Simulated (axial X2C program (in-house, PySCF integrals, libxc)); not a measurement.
**Testing model relations on DsH⁺**

A bond curve at the PBE0 level, two-component, was computed with an in-house relativistic program for diatomic molecules (basis Ds dyall-cv3z [14s16p12d9f4g], H dyall-v3z [6s2p1d] (cores contracted in-house)) for the state Ω = 4 (⟨Sz⟩ = 0.88, ⟨Lz⟩ = 3.12 at PBE0). Its fit gives Re = 1.5797 Å, ωe = 2461.8 cm⁻¹, ωexe = 42 cm⁻¹ and αe = 1.769e-01 cm⁻¹; the masses are 281.0000 and 1.0078 u. Two-component means X2C with spin–orbit coupling and atomic mean-field Coulomb and Gaunt terms.

Task: Find the reduced mass, Be and the force constant.

Result: From the PBE0 values: μ = 1.0042 u. Be = 16.8576/(μ Re²) = 6.727 cm⁻¹. k = 5.8918×10⁻⁷ μ ωe² = 3.59 mdyn/Å.

Task: A Morse curve ties αe to the other constants (Pekeris). How well does that hold?

Result: αe(Morse) = 6Be²/ωe × (√(ωexe/Be) − 1) = 1.653e-01 cm⁻¹; the PBE0 curve gives 1.769e-01 cm⁻¹, a ratio of 0.93.

Task: Where do the fundamental and the first overtone lie?

Result: ν(1←0) = ωe − 2ωexe = 2377.8 cm⁻¹; ν(2←0) = 2ωe − 6ωexe = 4671.6 cm⁻¹.

Task: Scale the constants to the deuteride (D 2.0141 u) within the Born–Oppenheimer picture.

Result: ρ = √(μH/μD) = 0.7086; ωe = 1744.5, ωexe = 21.1, Be = 3.378 cm⁻¹; the zero-point energy falls by 353 cm⁻¹.

Task: Estimate De from a Morse curve and compare with the computed well depth of 3.096 eV to Ds+ + H.

Result: De(Morse) = ωe²/(4ωexe) = 4.473 eV against 3.096 eV computed, a ratio of 1.44. The extrapolation overshoots: the well softens faster than a Morse curve, or the lowest atomic limit lies below the one to which the curve heads.

Occupations by symmetry block were frozen at the best pattern of an incomplete PBE0 search. Dissociation energies refer to the lowest single-determinant-based atoms at the same level and basis. Density functionals use the spin component along the axis (collinear). Without a current term, density functionals place determinants with orbital angular momentum somewhat too high. With several unpaired electrons one determinant need not be a pure state. The lowest spin-free determinant has another configuration (M_S = 1, Λ = 0), so the order of states is uncertain and this need not be the ground state.

Timing: the run behind this (2 atoms in its input) took 14 s (wall time) on one thread of Arm Neoverse V1. The host was shared with other jobs, which can slow a run.
